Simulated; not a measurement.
Input file for C4H8BN, SMILES CB1C=N[C@H]1C, PBE0/def2-SVPD. Coordinates come from a PBE0-D3(BJ)/def2-SVP optimisation. The structure was generated by enumeration; whether it is a known compound was not checked.

Input:
```yaml
crystal:
  periodic: [false, false, false]
  atoms:
    - {symbol: C, position_ang: [1.96901349, -0.48463077, -0.48995842]}
    - {symbol: B, position_ang: [0.77056260, 0.01795993, 0.37919314]}
    - {symbol: C, position_ang: [0.30806693, 1.41995815, 0.78944180]}
    - {symbol: N, position_ang: [-0.83161384, 1.11044360, 0.24039544]}
    - {symbol: C, position_ang: [-0.76939053, -0.38421748, 0.36383619]}
    - {symbol: C, position_ang: [-1.41601662, -1.16290070, -0.75621337]}
    - {symbol: H, position_ang: [1.68038086, -0.43503224, -1.55500816]}
    - {symbol: H, position_ang: [2.89127220, 0.10033068, -0.36433997]}
    - {symbol: H, position_ang: [2.18514324, -1.54547894, -0.28306501]}
    - {symbol: H, position_ang: [0.61002706, 2.45642607, 0.98188667]}
    - {symbol: H, position_ang: [-1.19065184, -0.65160760, 1.34246555]}
    - {symbol: H, position_ang: [-1.27753369, -2.24353243, -0.59954742]}
    - {symbol: H, position_ang: [-0.98178083, -0.90819010, -1.73506053]}
    - {symbol: H, position_ang: [-2.49841286, -0.96507569, -0.80870222]}
basis:
  gaussian:
    orbitals: def2-SVPD
hamiltonian:
  xc: {name: PBE0}
```

Output:

```
WARN dft: RAYON_NUM_THREADS=2 ignored (pool sized by the plan → 2); use --threads N
Functional definition: PBE0
integrals: 0.11 GiB planned
1522 factors; their error is unknown
mean field: 1.02 GiB planned
mean field evaluation 1: about -6423.0170 eV, gradient 5.7e1 eV
mean field evaluation 2: about -6421.1566 eV, gradient 6.2e1 eV
mean field evaluation 4: about -6431.1095 eV, gradient 4.6e0 eV
mean field evaluation 8: about -6431.1564 eV, gradient 6.9e-2 eV
mean field evaluation 16: about -6431.1163 eV, gradient 1.4e-4 eV
mean field -6431.11632709 eV, -236.3391658533 hartree, gradient 3.4e-5 eV, S^2 0.000000; 0 other end points of the search recorded, 0 dependent functions left out
reference -6431.11636789 eV, -236.3391673528 hartree; 22, 22 occupied and 162, 162 virtual orbitals, 1522 factors
Total energy: -6431.11636789 eV, -236.3391673528 hartree
```

The run converged.
